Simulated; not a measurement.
[closo-2-(vinyl)B5H4]2- (C₂H₇B₅²⁻). Charge -2, multiplicity 1. Geometry B3LYP-D4/def2-SVPD, basis def2-TZVPD.

```xyz
14

B    -0.066   -0.137    0.010
B     0.807    0.199   -1.544
B    -0.864    0.011   -1.473
B     1.338   -0.960   -0.447
B    -0.033   -1.432   -1.287
C    -0.549    0.257    1.424
C    -0.402    1.387    2.180
H    -1.132   -0.543    1.919
H     0.155    2.256    1.808
H    -0.830    1.480    3.188
H     1.469    0.951   -2.255
H    -1.901    0.479   -1.905
H     2.347   -1.395    0.075
H    -0.339   -2.552   -1.692
```

```csv
run,HOMO (eV),LUMO (eV)
A,4.49,5.80
B,2.71,6.64
C,3.76,6.23
D,4.46,6.33
E,1.60,7.18
```

LC-ωPBE has ω = 0.4 bohr⁻¹. A multiply charged anion in the gas phase is held together partly by the finite basis.

Q: The runs used CAM-B3LYP, LC-ωPBE, PBE, PBE0, r2SCAN. Estimate which is which.

A: A PBE (0 % exact exchange); B CAM-B3LYP (range-separated); C PBE0 (25 % exact exchange); D r2SCAN (0 % exact exchange); E LC-ωPBE (range-separated). Exact exchange lowers occupied and raises empty levels; among semilocal functionals meta-GGAs tend to open the gap a little, and such runs are hard to tell apart. The gap grows from 1.31 eV (PBE) to 5.57 eV (LC-ωPBE). At PBE-D4/def2-TZVPD, CAM-B3LYP-D4/def2-TZVPD, PBE0-D4/def2-TZVPD, r2SCAN-D4/def2-TZVPD and others the highest occupied level of the charge -2 singlet lies above zero (up to 4.49 eV). The electron is either unbound and held by the finite basis, or the level is raised by self-interaction error.

Wall times with 14 atoms in the input: PBE-D4/def2-TZVPD single point, 5.5 s; LC-wPBE/def2-TZVPD single point, 7 s; CAM-B3LYP-D4/def2-TZVPD single point, 7.5 s; PBE0-D4/def2-TZVPD single point, 7.5 s; r2SCAN-D4/def2-TZVPD single point, 8.5 s. They ran on 4 threads of Arm Neoverse V1. Each time covers all that its run computed. The hosts were shared with other jobs. The program was a development build.
